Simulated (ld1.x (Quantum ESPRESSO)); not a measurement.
## Scattering properties, PAW potential for europium (Eu)

```json
{"Element": "Eu (Z = 63)", "Generator": "ld1.x (Quantum ESPRESSO) 7.5", "Type": "PAW", "Functional": "PBE", "Relativity": "fully relativistic", "Frozen core": "[Kr]", "Valence charge": "27", "Reference configuration": "4d10 4f7 5s2 5p6 5d0 6s2 6p0", "Partial waves": "5s (bound): rcut 1.80, rcutus 2.25 bohr; 6s (bound): rcut 1.80, rcutus 2.25 bohr; 5p (bound): rcut 2.60, rcutus 3.10 bohr; 6p (bound, empty): rcut 2.60, rcutus 3.10 bohr; 4d (bound): rcut 0.90, rcutus 0.95 bohr; 5d (bound, empty): rcut 0.90, rcutus 0.95 bohr; 4f (bound): rcut 1.25, rcutus 1.35 bohr; 4f channel at 3.5 Ry: rcut 1.25, rcutus 1.35 bohr", "Local potential": "all-electron potential smoothed inside 2.95 bohr (lloc = -1)", "Core correction": "Bessel-smoothed model core inside 0.80 bohr", "Augmentation charge": "PSQ, inside the norm-conserving radii"}
```

Open shells are filled in proportion to 2j + 1 (rel_dist='average').

The phase is arctan(r·u′/u) with u = r·R(r), unwrapped; energies in Ry, scanned from -12 to 5 Ry. A pole is an energy at which the radial function vanishes at the test radius. The pseudo phase is shifted by a multiple of π to meet the all-electron one at the reference energy, and phase errors are pseudo minus all-electron; the curves can meet again beyond the range given. Levels narrower than the energy grid can be missing from the lists of poles.

```json
{"channel": "s", "radius (bohr)": "3.36", "reference energy (Ry)": "-0.27", "poles, all-electron": "-3.25, 1.47", "poles, pseudo": "-3.25, 1.43, 4.81", "unbroken range about the reference energy with phases within 0.05 rad": "below 2.5", "phase error 1 Ry above the reference energy (rad)": "-0.003"}
{"channel": "p1/2", "radius (bohr)": "3.36", "reference energy (Ry)": "-0.10", "poles, all-electron": "-1.89, 2.32", "poles, pseudo": "-1.89, 1.31", "unbroken range about the reference energy with phases within 0.05 rad": "below 0.2", "phase error 1 Ry above the reference energy (rad)": "-0.194"}
{"channel": "p3/2", "radius (bohr)": "3.36", "reference energy (Ry)": "-0.08", "poles, all-electron": "-1.59, 2.59", "poles, pseudo": "-1.59, 1.19", "unbroken range about the reference energy with phases within 0.05 rad": "below 0.3", "phase error 1 Ry above the reference energy (rad)": "-0.399"}
{"channel": "d3/2", "radius (bohr)": "3.36", "reference energy (Ry)": "-0.12", "poles, all-electron": "0.37, 4.34", "poles, pseudo": "0.38, 4.61", "unbroken range about the reference energy with phases within 0.05 rad": "below 1.6", "phase error 1 Ry above the reference energy (rad)": "+0.004"}
{"channel": "d5/2", "radius (bohr)": "3.36", "reference energy (Ry)": "-0.11", "poles, all-electron": "0.42, 4.42", "poles, pseudo": "0.42, 4.68", "unbroken range about the reference energy with phases within 0.05 rad": "below 1.7", "phase error 1 Ry above the reference energy (rad)": "+0.004"}
{"channel": "f5/2", "radius (bohr)": "3.36", "reference energy (Ry)": "-0.22", "poles, all-electron": "-0.22, 2.67", "poles, pseudo": "-0.22, 2.67", "unbroken range about the reference energy with phases within 0.05 rad": "below 4.4", "phase error 1 Ry above the reference energy (rad)": "+0.009"}
{"channel": "f7/2", "radius (bohr)": "3.36", "reference energy (Ry)": "-0.18", "poles, all-electron": "-0.16, 2.68", "poles, pseudo": "-0.16, 2.69", "unbroken range about the reference energy with phases within 0.05 rad": "below 4.6", "phase error 1 Ry above the reference energy (rad)": "+0.005"}
```

The ghost test of this file was not conclusive.

Phases in the p1/2 channel:

| E (Ry) | all-electron | pseudo |
| --- | --- | --- |
| -12.00 | 1.483 | 1.482 |
| -11.52 | 1.481 | 1.480 |
| -11.04 | 1.479 | 1.478 |
| -10.56 | 1.477 | 1.476 |
| -10.08 | 1.475 | 1.474 |
| -9.60 | 1.472 | 1.471 |
| -9.12 | 1.470 | 1.468 |
| -8.64 | 1.467 | 1.465 |
| -8.16 | 1.463 | 1.462 |
| -7.68 | 1.460 | 1.458 |
| -7.20 | 1.456 | 1.454 |
| -6.72 | 1.452 | 1.449 |
| -6.24 | 1.447 | 1.444 |
| -5.76 | 1.441 | 1.438 |
| -5.28 | 1.434 | 1.431 |
| -4.80 | 1.427 | 1.423 |
| -4.32 | 1.417 | 1.413 |
| -3.84 | 1.406 | 1.401 |
| -3.36 | 1.391 | 1.385 |
| -2.88 | 1.369 | 1.362 |
| -2.40 | 1.324 | 1.315 |
| -1.92 | -1.483 | -1.484 |
| -1.44 | -1.788 | -1.794 |
| -0.96 | -1.863 | -1.870 |
| -0.48 | -1.979 | -1.983 |
| 0.00 | -2.279 | -2.281 |
| 0.48 | -3.434 | -3.621 |
| 0.96 | -4.326 | -4.518 |
| 1.44 | -4.558 | -4.769 |
| 1.92 | -4.659 | -4.977 |
| 2.40 | -4.722 | -5.429 |
| 2.88 | -4.773 | -6.747 |
| 3.36 | -4.826 | -7.387 |
| 3.84 | -4.897 | -7.577 |
| 4.32 | -5.032 | -7.664 |
| 4.80 | -5.479 | -7.715 |

The calculation behind this took 5.1 s of wall time on one thread (processor not recorded).
